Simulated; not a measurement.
Reactions of C₂H₇InO, SMILES `[CH3][In]([CH3])[OH]`.

Calculated with an electronic-structure code (gas phase, PBE0-D4/def2-TZVP geometries, no zero-point term in ΔE). CCSD(T)/CBS is the MP2 limit (def2-TZVPP, def2-QZVPP) plus CCSD(T) − MP2 in def2-TZVPP, frozen cores. Functionals use def2-TZVPP. def2 core potentials past Kr. For Br, Ga, Ge, In outer-core shells are correlated without core-valence functions, which leaves a few kJ/mol of doubt a bond. Scalar relativity is left out up to krypton. Each species was taken in one conformer, which may not be the lowest.

| reaction | MP2/CBS(def2) (kcal/mol) | PBE-D4 (kcal/mol) | ωB97M-V (kcal/mol) |
| --- | --- | --- | --- |
| `[CH3][In]([CH3])[OH]` + `[NH2][Ge][OH]` → `[CH3][In]([NH2])[OH]` + `[CH3][Ge][OH]` | 13.6 | 13.9 | 13.9 |
| `[CH3][In]([CH3])[OH]` + `N#C[SiH2][GaH2]` → `[CH3][In]([OH])[GaH2]` + `C[SiH2]C#N` | -16.2 | -14.9 | -16.2 |
| `[CH3][In]([CH3])[OH]` + `C=N[SiH2]Br` → `[CH3][In]([OH])[Br]` + `C=N[SiH2]C` | -16.0 | -17.2 | -17.6 |
| `[CH3][In]([CH3])[OH]` + `[NH2][GaH2]` → `[CH3][In]([OH])[GaH2]` + CH₃NH₂ | 18.0 | 12.0 | 14.5 |
| `[CH3][In]([CH3])[OH]` + `CN([SiH3])[SiH2]F` → `[CH3][In]([OH])[F]` + `C[SiH2]N(C)[SiH3]` | 17.7 | 13.7 | 16.3 |
| `[CH3][In]([CH3])[OH]` + `C/N=C(\N)O` → `[CH3][In]([CH3])[NH2]` + `CN=C(O)O` | 12.0 | 11.5 | 10.5 |

Give the CCSD(T)/CBS values in the same order. (Estimate.)

The program gave: 12.8, -15.5, -16.9, 15.9, 16.8, 11.1 kcal/mol.

Largest T1 diagnostic: 0.016, for `[CH3][In]([OH])[F]`.

Wall times of runs on species here (6 to 16 atoms): PBE-D4/def2-TZVPP single point (18 runs), 0.4 to 3.8 s each on 2 to 4 threads, plus one NVIDIA H100 GPU for one of the runs; PBE0-D4/def2-TZVP vibrational analysis (16 runs), 11 s to 2.8 min each on 2 to 4 threads, plus one NVIDIA H100 GPU for 3 of the runs. They ran on various AMD EPYC, Arm Neoverse and Intel Xeon processors (where recorded). Some hosts and some GPUs were shared, so the times are rough. The program was a development build.
